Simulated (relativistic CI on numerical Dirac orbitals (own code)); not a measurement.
Calculated at this level of theory: Dirac-Coulomb-Breit CI, KLI orbitals optimised for each configuration, model QED (radiative potential, 1s self-energy scaled to tabulated hydrogen-like ionisation energies), unscaled Slater integrals (own radial code, finite nucleus).

Configurations in the expansion (outside the closed core [Ar] 3d10): 4s2 4p6 4d10, 4s2 4p6 4d9 4f, 4s2 4p5 4d10 4f, 4s 4p6 4d10 4f, 4s2 4p6 4d9 5s, 4s2 4p6 4d9 5p, 4s2 4p6 4d9 5d, 4s2 4p5 4d10 5s, 4s2 4p6 4d9 5f, 4s2 4p5 4d10 5p, 4s2 4p6 4d9 5g, 4s2 4p6 4d9 6s, 4s2 4p5 4d10 5d, 4s 4p6 4d10 5s, 4s2 4p6 4d9 6p, 4s2 4p6 4d9 6d, 4s2 4p5 4d10 5f, 4p6 4d10 4f2, 4p6 4d9 4f3, 4p5 4d10 4f3, 4p6 4d9 4f2 5s, 4p6 4d9 4f2 5p, 4p6 4d9 4f2 5d. Double excitations out of closed p, d and f shells are left out; levels of such configurations are missing from the list, as are those of other unlisted configurations, and high levels can miss mixing partners. These lack a partner that the ground configuration has and come out too high: 4s2 4p5 4d10 5s, 4s2 4p6 4d9 5f, 4s2 4p5 4d10 5p, 4s2 4p6 4d9 5g, 4s2 4p6 4d9 6s.

At this charge energies of transitions that change n are usually good to better than 1 %, and those within a shell (Δn = 0) to a few per cent.

Outline of the computed level scheme of Ra XLIII. Lowest level of each configuration: 4s2 4p6 4d10 1S_0 at 0.000 eV; 4s2 4p6 4d9 4f 3P°_0 at 258.922 eV; 4s2 4p5 4d10 4f 3D_1 at 549.550 eV; 4s2 4p6 4d9 5s 3D_3 at 658.869 eV; 4s2 4p6 4d9 5p 3P°_2 at 725.988 eV.

Some strong electric-dipole decays among the lowest 45 levels: 4s2 4p6 4d9 4f 1P°_1 → 4s2 4p6 4d10 1S_0 (8.5e+12 s⁻¹); 4s2 4p6 4d9 5p 1P°_1 → 4s2 4p6 4d10 1S_0 (5.3e+12 s⁻¹); 4s2 4p5 4d10 4f 3G_3 → 4s2 4p6 4d9 4f 3H°_4 (4.6e+12 s⁻¹); 4s2 4p5 4d10 4f 3G_4 → 4s2 4p6 4d9 4f 3H°_5 (4.4e+12 s⁻¹); 4s2 4p6 4d9 5p 3D°_1 → 4s2 4p6 4d10 1S_0 (3.7e+12 s⁻¹); 4s2 4p5 4d10 4f 3F_2 → 4s2 4p6 4d9 4f 1D°_2 (2.7e+12 s⁻¹); 4s2 4p5 4d10 4f 3D_3 → 4s2 4p6 4d9 4f 3F°_3 (2.5e+12 s⁻¹); 4s2 4p5 4d10 4f 3D_3 → 4s2 4p6 4d9 4f 3D°_2 (2.2e+12 s⁻¹).

LS names give the leading component of a level, which can be under half, so a name can repeat, a term be missing and a line seem to break the LS rules.

The run behind this took 4.1 s (wall time) on one thread of Arm Neoverse V1. The host was shared with other jobs.
